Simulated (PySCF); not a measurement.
GaFClBr, SMILES [Cl][Ga]([F])[Br]. Heavy atoms are numbered as in [Ga:1]([F:2])([Cl:3])[Br:4].

Coordinates come from a PBE0-D3(BJ)/def2-SVP optimisation. The structure was generated by enumeration; whether it is a known compound was not checked.

Computed with PySCF with PBE/def2-TZVPD.

Mulliken values depend strongly on the basis, most of all with diffuse functions as here. ESP charges are fitted to the potential on shells at 1.4 to 2.0 van der Waals radii. Atomic charges (e), one atom of each kind:

```tsv
atom	ESP fit	IAO	meta-Löwdin	Mulliken
Ga1	0.61	0.90	___	0.63
F2	-0.30	-0.48	___	-0.24
Cl3	-0.18	-0.25	___	-0.17
Br4	-0.13	-0.17	___	-0.21
```

Task: Complete the blanks. (The exact figures need the calculation; the answer reports its results.)

Result: 
- Ga1, meta-Löwdin: 0.86
- F2, meta-Löwdin: -0.46
- Cl3, meta-Löwdin: -0.23
- Br4, meta-Löwdin: -0.17
